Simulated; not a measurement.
The numbers below are computed, except where a source is named.
Neutral darmstadtium, configuration [Rn] 5f14 6d9 7s1 (a chosen configuration; the ground configuration is not known). Code: a radial shooting solver on a logarithmic mesh with Libxc functionals. Model: Dirac Kohn-Sham, exchange-only PBE, spin-unpolarised, spherical densities, finite nucleus; open shells fill j = l - 1/2 first; Fermi nuclear charge, rms radius 6.05 fm (estimated from 0.836 A^(1/3) + 0.57 fm).

Radial electron density D(r) = 4 pi r^2 rho(r):

```
   r/bohr * D(r) (the largest magnitude, 225, reaches the edge; | marks zero)
 0.001609 |                        *
 0.002198 |                               *
 0.003003 |                                       *
 0.004102 |                                            *
 0.005604 |                                               *
 0.007718 |                                              *
  0.01054 |                                         *
   0.0144 |                                       *
  0.01968 |                                            *
  0.02688 |                                                    *
  0.03673 |                                                    *
  0.05058 |                                             *
   0.0691 |                                                *
   0.0944 |                                                      *
    0.129 |                                          *
   0.1762 |                                      *
   0.2407 |                                        *
   0.3315 |                      *
   0.4528 |                *
   0.6186 |              *
   0.8452 |        *
    1.155 |    *
     1.59 | *
    2.172 |*
    2.968 *
    4.054 *
    5.539 *
    7.567 *
```

D(r) has 5 maxima, at r = 0.00588, 0.0318, 0.0914, 0.217, 0.502 bohr, and minima at 0.0138, 0.0557, 0.158, 0.428 bohr, inside which lie 2.23, 10.56, 30.23, 63.50 electrons.

Run time: the calculation behind this took 0.19 s of wall time on one thread (processor not recorded).
